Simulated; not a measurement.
Reactions of `[CH3][GeH]([NH2])[NH2]`.

Gas-phase electronic energies from the program, PBE0-D4/def2-TZVP geometries. CCSD(T)/CBS adds triple-zeta CCSD(T) − MP2 to the extrapolated MP2 energy (def2 sets, frozen cores). This one scheme is used for every species. Functionals use def2-TZVPP. def2 core potentials past Kr. For Ge, In outer-core shells are correlated without core-valence functions, which leaves a few kJ/mol of doubt a bond. Scalar relativity is left out up to krypton. One conformer a species, not always the lowest.

```csv
reaction,CCSD/CBS(def2) (kcal/mol),PBE-D4 (kcal/mol),r2SCAN-D4 (kcal/mol),HF/CBS(def2) (kcal/mol),CCSD(T)/CBS(def2) (kcal/mol)
`[CH3][GeH]([NH2])[NH2]` → `N[CH2][GeH2][NH2]`,27.1,24.8,26.9,26.8,27.1
`[CH3][GeH]([NH2])[NH2]` + H₂S → `[CH3][GeH]([NH2])[SH]` + NH₃,-9.6,-11.6,-11.0,-8.8,-10.0
`[CH3][GeH]([NH2])[NH2]` + `C=O` → `[CH3][GeH]([NH2])[CH]=O` + NH₃,8.1,4.6,6.1,10.5,7.6
`[CH3][GeH]([NH2])[NH2]` + NH₃ → `[NH2][GeH]([NH2])[NH2]` + CH₄,-7.4,-6.7,-7.9,-9.7,-7.3
`[CH3][GeH]([NH2])[NH2]` + `NCF` → `[NH2][GeH2][NH2]` + `CC(N)F`,4.4,4.3,3.7,2.8,4.5
`[CH3][GeH]([NH2])[NH2]` + `S[SiH2]S` → `[CH3][GeH]([NH2])[SH]` + `N[SiH2]S`,-8.6,-8.1,-8.8,-10.3,-8.3
`[CH3][GeH]([NH2])[NH2]` + `[SH][In]([Cl])[Cl]` → `C[S][In]([Cl])[Cl]` + `[NH2][GeH2][NH2]`,13.1,11.3,12.3,12.4,12.8
`[CH3][GeH]([NH2])[NH2]` → `[NH2][GeH]` + CH₃NH₂,41.0,36.6,42.0,36.4,41.7
`[CH3][GeH]([NH2])[NH2]` + HCl → `[CH3][GeH]([NH2])[Cl]` + NH₃,-19.8,-21.2,-21.5,-21.9,-19.7
`[CH3][GeH]([NH2])[NH2]` + H–F → `[CH3][GeH]([NH2])[F]` + NH₃,-17.1,-18.1,-19.5,-21.8,-16.7
```

Largest T1 diagnostic: 0.015, for `C=O`.

Wall times of runs on species here (2 to 12 atoms): PBE-D4/def2-TZVPP single point (22 runs), 0.2 to 6.5 s each; r2SCAN-D4/def2-TZVPP single point (22 runs), 0.45 to 11 s each; PBE0-D4/def2-TZVP relaxation (22 runs), 0.6 s to 5.6 min each; PBE0-D4/def2-TZVP vibrational analysis (18 runs), 1.2 s to 2.8 min each. They ran on 2 to 4 threads of various AMD EPYC, Arm Neoverse and Intel Xeon processors (where recorded). Some hosts were shared with other jobs. The program was a development build.
